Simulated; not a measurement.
Nudged elastic band run: C2H2AlClSe

The input (input.yaml):

```yaml
crystal:
  periodic: [false, false, false]
  atoms:
    - { symbol: Cl, position_ang: [-1.185368, -2.326907, 1.473972] }
    - { symbol: C, position_ang: [-0.417855, -0.953217, 0.738119] }
    - { symbol: C, position_ang: [0.930058, -0.694606, 0.65424] }
    - { symbol: Al, position_ang: [-0.085355, 0.659653, -0.14748] }
    - { symbol: Se, position_ang: [-0.507348, 2.644179, -1.261871] }
    - { symbol: H, position_ang: [1.761834, -1.304796, 1.03452] }
    - { symbol: H, position_ang: [-0.434767, 1.907794, -2.5372] }
basis:
  gaussian: { orbitals: def2-SVP }
hamiltonian:
  xc: r2scan
  dispersion: d4
neb:
  order_check: false
  images: 5
  f_tol: 0.05
  max_iterations: 46
  final_atoms:
    - { symbol: Cl, position_ang: [-1.2543381, -2.31756999, 1.17833807] }
    - { symbol: C, position_ang: [-0.3298575, -0.98383522, 0.56497903] }
    - { symbol: C, position_ang: [0.97944045, -0.67169458, 0.82315462] }
    - { symbol: Al, position_ang: [0.19229815, 0.56167394, -0.34843979] }
    - { symbol: Se, position_ang: [0.09649175, 2.41260069, -1.71013065] }
    - { symbol: H, position_ang: [1.69389481, -1.20380131, 1.46622639] }
    - { symbol: H, position_ang: [-1.31673056, 2.13472646, -2.01982769] }
  initial_path:
    images:
      - { positions_ang: [[-1.185368, -2.326907, 1.473972], [-0.417855, -0.953217, 0.738119], [0.930058, -0.694606, 0.65424], [-0.085355, 0.659653, -0.14748], [-0.507348, 2.644179, -1.261871], [1.761834, -1.304796, 1.03452], [-0.434767, 1.907794, -2.5372]] }
      - { positions_ang: [[-1.33246057, -2.26989076, 1.30636595], [-0.38656913, -0.98263642, 0.70162866], [0.96489486, -0.70472979, 0.71870019], [0.04799217, 0.59469977, -0.17423636], [-0.31837266, 2.55100872, -1.40390372], [1.83792898, -1.193702, 1.14422156], [-0.75221465, 1.93735047, -2.33847628]] }
      - { positions_ang: [[-1.47955315, -2.21287451, 1.13875991], [-0.35528326, -1.01205584, 0.66513832], [0.99973172, -0.71485357, 0.78316038], [0.18133935, 0.52974654, -0.20099272], [-0.12939732, 2.45783844, -1.54593645], [1.91402397, -1.082608, 1.25392311], [-1.0696623, 1.96690695, -2.13975255]] }
      - { positions_ang: [[-1.62664572, -2.15585827, 0.97115386], [-0.32399739, -1.04147526, 0.62864799], [1.03456858, -0.72497736, 0.84762057], [0.31468652, 0.4647933, -0.22774908], [0.05957802, 2.36466816, -1.68796917], [1.99011895, -0.971514, 1.36362467], [-1.38710995, 1.99646342, -1.94102883]] }
      - { positions_ang: [[-1.50254318, -2.20976218, 1.04021526], [-0.32595076, -1.02226191, 0.607425], [1.01619254, -0.70721643, 0.83946525], [0.2738904, 0.49708685, -0.26797932], [0.07188259, 2.38064567, -1.69535633], [1.89137757, -1.0489431, 1.39782524], [-1.36365016, 2.0425511, -1.96729511]] }
      - { positions_ang: [[-1.37844064, -2.26366608, 1.10927667], [-0.32790413, -1.00304857, 0.58620202], [0.99781649, -0.6894555, 0.83130994], [0.23309428, 0.5293804, -0.30820955], [0.08418717, 2.39662318, -1.70274349], [1.79263619, -1.1263722, 1.43202582], [-1.34019036, 2.08863878, -1.9935614]] }
      - { positions_ang: [[-1.2543381, -2.31756999, 1.17833807], [-0.3298575, -0.98383522, 0.56497903], [0.97944045, -0.67169458, 0.82315462], [0.19229815, 0.56167394, -0.34843979], [0.09649175, 2.41260069, -1.71013065], [1.69389481, -1.20380131, 1.46622639], [-1.31673056, 2.13472646, -2.01982769]] }
```

Run as:

```bash
$ dft run input.yaml --threads 2 --pin off --max-ram 3072MiB --backend cpu --events-out ev --progress --plain --runs-dir out
```

Output, in part (warnings, iteration lines, the closing report on the highest movable image, with atoms numbered from 0):

```
NEB end point (image 0): max|allowed force component| = 9.464e-3 eV/Å (the criterion of neb.relax_end_points is 1.000e-2)
NEB end point (image 6): max|allowed force component| = 1.231e-2 eV/Å (the criterion of neb.relax_end_points is 1.000e-2)
NEB iter   1: max|band force component| = 8.649e0 eV/Å  barrier→ = 1.3730 eV  barrier← = 1.5046 eV  Δτ_max = 0.2000 Å  (217 SCF iters)
NEB iter   2: max|band force component| = 2.388e0 eV/Å  barrier→ = 0.1735 eV  barrier← = 0.3051 eV  Δτ_max = 0.2000 Å  (172 SCF iters)
NEB iter   3: max|band force component| = 1.075e0 eV/Å  barrier→ = 0.0419 eV  barrier← = 0.1735 eV  Δτ_max = 0.1968 Å  (173 SCF iters)
NEB iter   4: max|band force component| = 5.353e-1 eV/Å  barrier→ = 0.0198 eV  barrier← = 0.1514 eV  Δτ_max = 0.1166 Å  (161 SCF iters)
NEB iter   5: max|band force component| = 1.789e-1 eV/Å  barrier→ = -0.0081 eV  barrier← = 0.1235 eV  CI = image 1  Δτ_max = 0.0830 Å  (156 SCF iters)
NEB iter   6: max|band force component| = 1.958e-1 eV/Å  barrier→ = -0.0027 eV  barrier← = 0.1289 eV  CI = image 1  Δτ_max = 0.0414 Å  (158 SCF iters)
NEB iter   7: max|band force component| = 1.299e-1 eV/Å  barrier→ = -0.0009 eV  barrier← = 0.1307 eV  CI = image 1  Δτ_max = 0.0315 Å  (158 SCF iters)
NEB iter   8: max|band force component| = 4.605e-2 eV/Å  barrier→ = -0.0003 eV  barrier← = 0.1313 eV  CI = image 1  Δτ_max = 0.0000 Å  (321 SCF iters)
Total energy: -86556.54793913 eV, -3180.8944666275 hartree
Atom 0 at    -1.195179    -2.311792     1.475690 Å, force     0.000939    -0.008531    -0.001449 eV/Å
Atom 1 at    -0.414453    -0.947320     0.737325 Å, force     0.001030     0.002544     0.003029 eV/Å
Atom 2 at     0.935819    -0.700455     0.653649 Å, force     0.001858    -0.001598    -0.005474 eV/Å
Atom 3 at    -0.068920     0.661473    -0.149009 Å, force    -0.005461     0.006943    -0.001796 eV/Å
Atom 4 at    -0.482147     2.648007    -1.263069 Å, force     0.012626    -0.005011    -0.006819 eV/Å
Atom 5 at     1.762971    -1.317212     1.033404 Å, force    -0.002729     0.002850     0.006046 eV/Å
Atom 6 at    -0.476892     1.899400    -2.533691 Å, force    -0.008263     0.002802     0.006462 eV/Å
Dipole moment:     0.141771     0.286192    -0.312619 e Å
```

The forces met the threshold. The highest image is an end point: on this band no image between the ends rises above it. A vibrational analysis next to that end finds imaginary modes (184i cm⁻¹), so it isn't a minimum.

Final band:

```tsv
image	path coordinate (Å)	energy (kJ/mol)
0	0.00	0.0
1	0.05	0.0
2	0.35	-1.5
3	0.66	-4.7
4	0.96	-8.5
5	1.27	-11.6
6	1.58	-12.7
```

Time of the run: 3.5 min on 2 threads of Intel(R) Xeon(R) Platinum 8259CL CPU @ 2.50GHz (Skylake/Cascade Lake), on a shared host, peak memory 0.21 GiB.
